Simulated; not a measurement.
One start relaxed at several levels (unnamed code in def2-TZVP with def2 ECPs; no orbitals frozen; PBE unrestricted, r2SCAN unrestricted, B3LYP (VWN5) unrestricted, PBE0 unrestricted, CCSD(T) unrestricted): RuH2, multiplicity 1.

```xyz
3

Ru    -0.0203     0.0023    -0.3025
H      1.7214    -0.0338     0.1134
H     -1.7011     0.0315     0.1891
```
Charge 0, spin multiplicity 1.

CCSD(T) started from a stationary point reached with PBE0/def2-TZVP with def2 ECPs. Bonds are judged by distance (1.2 times the sum of covalent radii, 1.32 for bridging hydrogen, 1.5 where pieces are held stiffly; atoms across a flat four-ring of two O, N, S or halogen bridges, and doubly bridged s-block atoms, are not joined).

The multiplicity alone is fixed; the levels may sit in different spatial states.

| level | first stationary point | lowering from it (kcal/mol) | final structure | point group | Ru–H bonds (Å) | lowest mode (cm⁻¹) | rough cost (core-s, shared machine) |
|---|---|---|---|---|---|---|---|
| PBE | minimum | 0.0 | same bonds, bent, 99° | C2v | 1.571 | 682 | 70 |
| r2SCAN | minimum | 0.0 | same bonds, bent, 99° | C2v | 1.563 | 730 | 100 |
| B3LYP (VWN5) | minimum | 0.0 | same bonds, bent, 98° | C2v | 1.575 | 699 | 80 |
| PBE0 | minimum | 0.0 | same bonds, bent, 97° | C2v | 1.564 | 713 | 70 |
| CCSD(T) | minimum | 0.0 | same bonds, bent, 97° | C2v | 1.569 | 694 | 800 (from a pre-relaxed start) |

Spin–orbit coupling is left out, which matters for heavy atoms.
PBE: At this level the state lies 7.35 kcal/mol above the end found at multiplicity 3.
PBE, r2SCAN, B3LYP (VWN5): With <S²> = 0.98, this M_S = 0 solution mixes singlet and triplet and is not a pure singlet.
r2SCAN: At this level the state lies 8.30 kcal/mol above the end found at multiplicity 3.
B3LYP (VWN5): At this level the state lies 7.56 kcal/mol above the end found at multiplicity 3.
PBE0: At this level the state lies 8.41 kcal/mol above the end found at multiplicity 3.
PBE0: With <S²> = 0.97, this M_S = 0 solution mixes singlet and triplet and is not a pure singlet.
CCSD(T): At this level the state lies 8.29 kcal/mol above the end found at multiplicity 3, a state with doubts of its own.
CCSD(T): With <S²> = 1.00 for the reference, this M_S = 0 solution mixes singlet and triplet and is not a pure singlet.
CCSD(T): Frozen orbitals beyond the core potentials: 0.
